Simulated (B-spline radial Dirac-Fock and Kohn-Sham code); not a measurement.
Model: relaxed Dirac-Fock hole states (ΔSCF) with Breit and QED corrections and a finite nucleus. Program: a radial B-spline solver. Free atoms and ions in their tabulated ground configurations, energies from the vacuum level.

Question: Order these levels by binding energy, lowest first.
A. Re³⁺ 3d5/2
B. Rf⁴⁺ 4p1/2
C. P⁶⁺ 1s
D. Re⁶⁺ 3s
E. Lu⁷⁺ 3d5/2
F. No⁷⁺ 4d3/2

Answer: F (1276.8 eV), E (1710.6 eV), A (1925.9 eV), B (2098.8 eV), C (2298.6 eV), D (3032.7 eV).

Values without a named source are computed, but for edge energies of neutral atoms, which are taken from tables.
